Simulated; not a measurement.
Reactions of `B[SiH]([GeH3])C=O`.

Program: an electronic-structure code. Geometries: PBE0-D4/def2-TZVP. ΔE: electronic, gas phase. CCSD(T)/CBS is the MP2 limit (def2-TZVPP, def2-QZVPP) plus CCSD(T) − MP2 in def2-TZVPP, frozen cores. Functionals use def2-TZVPP. B3LYP here is the variant with VWN-RPA as its local correlation; programs differ in this. Elements past krypton have def2 core potentials. For Ge, I, Se outer-core shells are correlated without core-valence functions, which leaves a few kJ/mol of doubt a bond. Scalar relativity is left out up to krypton. One conformer a species, not always the lowest. Close contacts that the SMILES don't draw, and that count in the energies: Cl···B 2.15 Å in `BC(F)Cl`; Cl···B 2.11 Å in `B[C](F)(Cl)[GeH3]`.

| reaction | CCSD(T)/CBS(def2) (kJ/mol) |
| --- | --- |
| `B[SiH]([GeH3])C=O` + `BC(F)Cl` → `B[C](F)(Cl)[GeH3]` + `B[SiH2]C=O` | 51 |
| `B[SiH]([GeH3])C=O` + `CN[SiH2]F` → `C[N]([GeH3])[SiH2]F` + `B[SiH2]C=O` | 22 |
| `B[SiH]([GeH3])C=O` + `O[Si](F)(Cl)Cl` → `F[Si](Cl)(Cl)[O][GeH3]` + `B[SiH2]C=O` | -14 |
| `B[SiH]([GeH3])C=O` + `[GeH3][SeH]` → `O=[CH][GeH2][SeH]` + `B[SiH2][GeH3]` | ? |
| `B[SiH]([GeH3])C=O` + `S[SiH2]Cl` → `Cl[SiH2][S][GeH3]` + `B[SiH2]C=O` | -17 |
| `B[SiH]([GeH3])C=O` + HI → `[GeH3][I]` + `B[SiH2]C=O` | ? |
| `B[SiH]([GeH3])C=O` + `[CH3][GeH2][F]` → `[CH3][GeH]([F])[CH]=O` + `B[SiH2][GeH3]` | 5 |

(1) Fill in the missing values. (An estimate is asked.)

Largest T1 diagnostic: 0.016, for `B[SiH2]C=O`.

Answers

(1) Computed: `B[SiH]([GeH3])C=O` + `[GeH3][SeH]` → `O=[CH][GeH2][SeH]` + `B[SiH2][GeH3]`: +3.2 kJ/mol; `B[SiH]([GeH3])C=O` + HI → `[GeH3][I]` + `B[SiH2]C=O`: -51.6 kJ/mol.

Wall-clock times of runs on species here (2 to 13 atoms): PBE0-D4/def2-TZVPP single point (17 runs), 0.35 to 11 s each on 2 to 4 threads, plus one NVIDIA H100 GPU for 2 of the runs; PBE0-D4/def2-TZVP vibrational analysis (13 runs), 3.6 s to 3.2 min each on 2 to 4 threads, plus one NVIDIA H100 GPU for 2 of the runs. They ran on various AMD EPYC, Arm Neoverse and Intel Xeon processors (where recorded). Some hosts and some GPUs were shared, so the times are rough. The program was a development build.
